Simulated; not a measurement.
Species: the mendelevium ion Md+. Configuration: [Rn] 5f13 7s1. Method: Dirac Kohn-Sham, PBEsol, spin-unpolarised, spherical densities, finite nucleus; open shells fill j = l - 1/2 first; Fermi nuclear charge, rms radius 5.89 fm (estimated from 0.836 A^(1/3) + 0.57 fm); computed with a radial shooting solver on a logarithmic mesh with Libxc functionals.

Spin-orbit splittings of the eigenvalues, e(l+1/2) - e(l-1/2), with zeta = 2 splitting/(2l+1) and mean radii in bohr:

shell,occ.,splitting (eV),zeta (eV),<r> j=l-1/2,<r> j=l+1/2
2p,6,6155,4103,0.03878,0.05031
3p,6,1452,968.3,0.1188,0.1395
3d,10,277.0,110.8,0.1196,0.1255
4p,6,396.1,264.1,0.2713,0.3104
4d,10,69.93,27.97,0.3038,0.3149
4f,14,19.54,5.584,0.2971,0.3024
5p,6,103.7,69.12,0.5724,0.6547
5d,10,15.27,6.106,0.7142,0.7423
5f,13,2.143,0.6122,1.066,1.112
6p,6,15.57,10.38,1.374,1.667

Run time: the run behind this took 0.19 s on one thread (processor not recorded).
